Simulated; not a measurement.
Problem. The einsteinium ion Es81+, configuration [Ar] (the NIST ground configuration). Method: non-relativistic Kohn-Sham, TPSS, spin-polarised, spherical densities, point nucleus; meta-GGA in the generalised Kohn-Sham scheme; relativity is left out, which matters for an element this heavy; computed with a radial shooting solver on a logarithmic mesh with Libxc functionals. Some entries of the table are withheld. Estimate them.

orbital,occ.,eigenvalue (hartree),<r> (bohr)
1s,2,-4567.108,(1)
2s,2,-1013.970,0.06308
2p,6,-993.8498,0.05315
3s,2,-417.7690,(2)
3p,6,(3),0.1389
3d,0,-396.9503,(4)
4s,0,(5),0.2708

Solution. 
(1) 1s <r> (bohr): 0.01526
(2) 3s <r> (bohr): 0.1478
(3) 3p eigenvalue (hartree): -409.6145
(4) 3d <r> (bohr): 0.1188
(5) 4s eigenvalue (hartree): -225.8942

Cost: the calculation behind this needed 0.09 s on one thread (processor not recorded).
